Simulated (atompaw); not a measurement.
# PBE PAW (atompaw) dataset for mendelevium (Md), scalar-relativistic all-electron reference.

The input file (atompaw 4.2.0.5):

```
Md 101
GGA-PBE scalarrelativistic loggrid 2001 logderivrange -7 5 301
7 7 6 5 0 0
7 0 1
7 1 0
6 2 1
5 3 13
0 0 0
c
c
c
c
c
v
v
c
c
c
c
v
v
c
c
c
v
c
v
3
3.00 2.35 2.00 2.35
n
n
y
4.45
n
y
-0.05
n
custom rrkj vanderbiltortho besselshape
4 0 troulliermartins
2.00
3.00
2.35
2.60
3.00
3.00
0.35
0.35
PWSCFOUT
UPFDX 0.0125d0 UPFXMIN -7.d0 UPFZMESH 101.d0
END
```

Command:

```bash
atompaw < Md.input > Md.log
```

Resulting log (summary file):

```
[... start of the log left out ...]
         rc =    3.0071652686325350
        irc =         1531
   rc_shape =    2.3552837770215569
    rc_vloc =    2.0059067621455298
    rc_core =    2.3552837770215569
   Vloc: Norm-conserving Troullier-Martins with l= 4;e=   0.0000E+00
   Projector type: RRKJ pseudization + Vanderbilt ortho.
   Bessel compensation charge shape zeroed at   2.3553E+00

 Number of basis functions     8
 No.   n  nodes  l      Energy         Cp coeff         Occ
  1    6    5    0   -0.4577219E+01  0.1720628E+00  0.2000000E+01
  2    7    6    0   -0.3223806E+00  0.2737282E+01  0.1000000E+01
  3    6    4    1   -0.1878156E+01 -0.2279142E+01  0.6000000E+01
  4    7    5    1   -0.8151046E-01 -0.8668054E+01  0.0000000E+00
  5    6    3    2   -0.5012253E-01  0.3350290E+01  0.1000000E+01
  6  999    4    2    0.4450000E+01  0.2357444E+00  0.0000000E+00
  7    5    1    3   -0.4170444E+00  0.7719288E+03  0.1300000E+02
  8  999    2    3   -0.5000000E-01  0.8095304E+03  0.0000000E+00

 Eigenvalues of overlap operator (in the basis of projectors):
    1       -3.74446850E-01
    2        1.65131117E-01
    3        2.34215531E+00
    4        8.70198095E+00
    5        4.92969842E+01
    6        5.87185399E+01
    7        5.88556800E+01
    8        1.09385601E+05

The overlap operator has at least one negative eigenvalue!
It might be not positive definite...
Program is stopping.
This probably means that your projectors are too similar
or that your PAW basis is incomplete.
Advice: try to change your input parameters (f.i. : reference energies).
```

The run stopped because the overlap operator built from these waves and projectors is not positive definite.

The run took about 100 s on one core of a shared server CPU.
